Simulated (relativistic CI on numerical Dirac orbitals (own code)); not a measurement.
## Forbidden transitions in No84+

These numbers are calculated, not measured: Dirac-Coulomb-Breit CI, KLI orbitals optimised for each configuration, model QED, unscaled Slater integrals (own radial code, finite nucleus).

Configuration list (outside the closed core [Ne]): 3s²3p⁶, 3s²3p⁵3d, 3s3p⁶3d, 3s²3p⁵4s, 3s²3p⁵4p, 3s²3p⁵4d, 3s²3p⁵4f, 3s3p⁶4s, 3p⁶3d², 3p⁵3d³, 3p⁵3d²4s, 3p⁵3d²4p, 3p⁵3d²4d, 3p⁵3d²4f, 3p⁶3d4s, 3p⁵3d4s², 3p⁵3d4s4p, 3p⁵3d4s4d, 3p⁵3d4s4f. Double excitations out of closed p, d and f shells are left out; levels of such configurations are missing from the list, as are those of other unlisted configurations, and high levels can miss mixing partners.

| λ vac (Å) | Lower | Upper | Type | A (s⁻¹) | log gf |
| --- | --- | --- | --- | --- | --- |
| 2.7767 | 3s²3p⁵3d ³P°0 [2] | 3s²3p⁵4s ³P°2 [18] | E2 | 2.51e+10 | -3.84 |
| 2.7886 | 3s²3p⁵3d ³P°1 [3] | 3s²3p⁵4s ³P°2 [18] | E2 | 6.93e+10 | -3.39 |
| 2.7897 | 3s²3p⁵3d ³F°3 [4] | 3s²3p⁵4s ³P°2 [18] | E2 | 6.84e+10 | -3.40 |
| 2.7944 | 3s²3p⁵3d ³D°2 [5] | 3s²3p⁵4s ³P°2 [18] | E2 | 8.50e+10 | -3.30 |
| 3.0165 | 3s²3p⁵3d ³F°4 [6] | 3s²3p⁵4s ³P°2 [18] | E2 | 1.89e+11 | -2.89 |
| 3.0233 | 3s²3p⁵3d ¹D°2 [7] | 3s²3p⁵4s ³P°2 [18] | E2 | 3.01e+10 | -3.69 |
| 3.0354 | 3s²3p⁵3d ³D°3 [8] | 3s²3p⁵4s ³P°2 [18] | E2 | 8.39e+10 | -3.24 |
| 4.3219 | 3s3p⁶3d ³D1 [14] | 3p⁶3d² ³P2 [25] | E2 | 2.24e+10 | -3.50 |
| 4.3332 | 3s3p⁶3d ³D2 [15] | 3p⁶3d² ¹G4 [26] | E2 | 3.04e+10 | -3.11 |
| 4.3371 | 3s3p⁶3d ³D3 [16] | 3p⁶3d² ³F4 [36] | E2 | 4.23e+10 | -2.97 |
| 4.3479 | 3s3p⁶3d ¹D2 [17] | 3p⁶3d² ¹D2 [40] | E2 | 5.24e+10 | -3.13 |
| 4.3647 | 3s3p⁶3d ³D2 [15] | 3p⁶3d² ³F3 [24] | E2 | 2.06e+10 | -3.39 |
| 4.3716 | 3s3p⁶3d ¹D2 [17] | 3p⁶3d² ³F4 [36] | E2 | 2.24e+10 | -3.24 |
| 4.9561 | 3s3p⁶3d ³D2 [15] | 3p⁶3d² ³F2 [22] | E2 | 2.14e+10 | -3.40 |
| 7.0784 | 3s²3p⁵3d ³F°4 [6] | 3s²3p⁵3d ³F°3 [13] | M1 | 2.82e+10 | -2.83 |
| 7.1459 | 3s²3p⁵3d ¹D°2 [7] | 3s²3p⁵3d ³P°2 [12] | M1 | 1.69e+10 | -3.19 |
| 7.1683 | 3s²3p⁵3d ³F°3 [4] | 3s²3p⁵3d ³F°2 [10] | M1 | 3.02e+10 | -2.93 |
| 7.1833 | 3s²3p⁵3d ³D°3 [8] | 3s²3p⁵3d ³F°3 [13] | M1 | 1.20e+10 | -3.19 |
| 7.1993 | 3s²3p⁵3d ³D°2 [5] | 3s²3p⁵3d ³F°2 [10] | M1 | 1.07e+10 | -3.38 |
| 7.2136 | 3s²3p⁵3d ³D°3 [8] | 3s²3p⁵3d ³P°2 [12] | M1 | 1.34e+10 | -3.28 |

Terms are leading LS components. Brackets give the number of a level in order of energy, since labels repeat. The list gives strong lines, with weight on those to low levels, among the lowest 200 of 1944 levels, so that lines to higher ones, which can be the strongest, are missing. Levels whose partners in the same complex of configurations lie outside the list can be far off, and so can their lines. Rates are taken at the computed energies, electric ones in the length gauge.

At this charge energies of transitions that change n are usually good to better than 1 %, and those within a shell (Δn = 0) to a few per cent.

Problem. From the table, what is the radiative lifetime of 3s²3p⁵4s ³P°2?

Solution. The listed rates from this level add up to about 5.51e+11 s⁻¹, 99 % of its decay; with all channels τ = 1.79e-12 s.

LS names give the leading component of a level, which can be under half, so a name can repeat, a term be missing and a line seem to break the LS rules.

Timing: the calculation behind this took 2.7 s of wall time on one thread of Arm Neoverse N1. The host was shared, so the time is rough.
